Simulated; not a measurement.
Species: Xe I. Configuration: [Xe].

All-electron calculation, Dirac Kohn-Sham, exchange-only B88, spin-unpolarised, spherical densities, point nucleus. Program: a radial shooting solver on a logarithmic mesh with Libxc functionals.

Energy parts (hartree):
| part | energy |
|---|---|
| total | -7448.20172 |
| kinetic | 7916.18963 |
| electron-nucleus | -18115.87130 |
| Hartree | 2936.59574 |
| exchange | -185.11580 |

Orbitals (lengths in bohr, moments of r in powers of bohr; r(max) is where P^2 peaks; r(90%) holds 90 % of the orbital's charge):
orbital  occ.  eigenvalue (hartree)  r(90%)   r(max)
1s1/2       2             -1262.379  0.0480  0.01715
2s1/2       2             -196.3577   0.177  0.09710
2p1/2       2             -184.4861   0.158  0.07437
2p3/2       4             -172.5504   0.166  0.07926
3s1/2       2             -40.11966   0.450   0.2791
3p1/2       2             -35.18564   0.445   0.2656
3p3/2       4             -32.91921   0.462   0.2764
3d3/2       4             -24.23449   0.438   0.2241
3d5/2       6             -23.75543   0.443   0.2272
4s1/2       2              -7.20155    1.03   0.6613
4p1/2       2              -5.45540    1.09   0.6770
4p3/2       4              -5.00264    1.13   0.7012
4d3/2       4              -2.17992    1.32   0.7436
4d5/2       6              -2.10692    1.34   0.7520
5s1/2       2              -0.68865    2.73    1.623
5p1/2       2              -0.29882    3.40    1.853
5p3/2       4              -0.25385    3.61    1.941

The highest occupied level is 5p3/2 at -6.908 eV. Summed over all electrons, <r^2> = 61.97 bohr^2, which gives a Langevin (diamagnetic) susceptibility term of -49.1 x 10^-6 cm^3/mol. The density falls to 0.001 e/bohr^3 at r = 4.46 bohr. For comparison, the ionisation energy in NIST's Atomic Spectra Database is 12.130 eV (measured). In exact Kohn-Sham theory the highest level is minus the ionisation energy, but local and semilocal functionals leave it too shallow, through self-interaction and a potential that decays too fast; potentials with the right tail come closer.

Timing: the calculation behind this took 0.17 s of wall time on one thread (processor not recorded).
